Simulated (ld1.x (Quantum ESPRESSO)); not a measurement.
Pseudopotential generation for Pb: PAW, LDA (PZ), fully relativistic.

Input for ld1.x (Quantum ESPRESSO) 7.5:

```
&input
   title='Pb', zed=82., rel=2, dft='PZ', iswitch=3,
   config='[Xe] 4f14 5d10 6s1 6p3 6d-2', rel_dist='average',
   nld=5, rlderiv=3.65, eminld=-3.0, emaxld=5.0, deld=0.02
 /
 &inputp
   pseudotype=3, lpaw=.true., tm=.true., lloc=-2, rcloc=3.05,
   nlcc=.false.,
   which_augfun='PSQ', rmatch_augfun_nc=.true.,
   file_pseudopw='Pb.UPF', file_wfcaegen='ae.wfc', file_wfcncgen='nc.wfc', file_beta='beta', file_chi='chi', file_wfcusgen='us.wfc'
 /
6
6S  1  0   1.00   0.00  1.40  1.70  0.0
6S  1  0   0.00   3.90  1.40  1.70  0.0
6P  2  1   3.00   0.00  2.45  3.15  0.0
6P  2  1   0.00   3.95  2.45  3.15  0.0
6D  3  2  -2.00  -0.10  3.15  3.35  0.0
6D  3  2  -2.00   0.20  3.15  3.35  0.0
 &test
   configts(1)='6s1 6p3'
 /
```

Command:

```bash
ld1.x < Pb.in > Pb.out
```

Resulting log (shortened: banner, matrices, multipoles, cross overlaps and the repeated all-electron block are left out):

```
[... start of the log left out ...]
       r < 1.95 : rho core = a sin(br)/r    a=   3.27  b=   1.38

      Integrated core pseudo-charge :   6.04

     Fully relativistic calculation: |psi|^2

     Wfc 6S LC norm =  0.99989547 SC norm =  0.00010419 missing  0.00000034
     Speed at rcutus      1.134 a.u.,  v/c =  0.008273,  (v/c)^2 =  0.00006844

     Wfc 6P LC norm =  0.99993809 SC norm =  0.00006172 missing  0.00000018
     Speed at rcutus      0.322 a.u.,  v/c =  0.002347,  (v/c)^2 =  0.00000551

     Wfc 6P LC norm =  0.99995477 SC norm =  0.00004335 missing  0.00000188
     Speed at rcutus      0.388 a.u.,  v/c =  0.002833,  (v/c)^2 =  0.00000802
      Wfc-us  6S rcutus= 1.679  Estimated cut-off energy=    42.52 Ry
      Wfc-us  6S rcutus= 1.679  Estimated cut-off energy=    20.89 Ry
      Wfc-us  6P rcutus= 3.137  Estimated cut-off energy=     8.03 Ry
      Wfc-us  6P rcutus= 3.137  Estimated cut-off energy=     7.83 Ry
      Wfc-us  6P rcutus= 3.137  Estimated cut-off energy=     9.17 Ry
      Wfc-us  6P rcutus= 3.137  Estimated cut-off energy=     8.31 Ry
      Wfc-us  6D rcutus= 3.381  Estimated cut-off energy=     8.98 Ry
      Wfc-us  6D rcutus= 3.381  Estimated cut-off energy=     8.93 Ry
      Wfc-us  6D rcutus= 3.381  Estimated cut-off energy=     9.27 Ry
      Wfc-us  6D rcutus= 3.381  Estimated cut-off energy=     9.22 Ry

     Required augmentation: PSQ   radius:    3.350000

     Q pseudized with Bessel functions
     Expected ecutrho=     121.0834 due to l1=  0   l2=  2

 %%%%%%%%%%%%%%%%%%%%%%%%%%%%%%%%%%%%%%%%%%%%%%%%%%%%%%%%%%%%%%%%%%%%%%%%%%%%%%
     Error in routine new_paw_hamiltonian (1):
     negative rho
 %%%%%%%%%%%%%%%%%%%%%%%%%%%%%%%%%%%%%%%%%%%%%%%%%%%%%%%%%%%%%%%%%%%%%%%%%%%%%%

     stopping ...
```

The run stopped because the spherical valence density built from the smooth waves and the augmentation charge turned negative at some radius.

The run took about 0.3 s on one core of a shared server CPU.
